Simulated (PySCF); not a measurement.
**Electron correlation in B⁺ (boron, charge +1)**

[He] 2p2, high-spin 3P determinant (an excited configuration). Calculation: PySCF 2.14, in x2c-QZVPPall with one added diffuse shell each of s, p, d, f type (8s5p4d3f1g, 73 functions); scalar relativity by spin-free X2C-1e. Frozen: nothing; 4 electrons correlated.

```json
{"level": "CCSD", "correlation energy (mhartree)": "-31.56"}
{"level": "(T)", "correlation energy (mhartree)": "-0.05"}
{"level": "CCSD(T)", "correlation energy (mhartree)": "-31.61"}
```

Diagnostics: T1 = 0.0015, D1 = 0.0025, largest double amplitude 0.024.

Is a single reference adequate?

Yes: T1 lies below 0.03 and no double amplitude reaches 0.07.

This basis was not built for core-valence correlation, so the inner-shell part is incomplete.
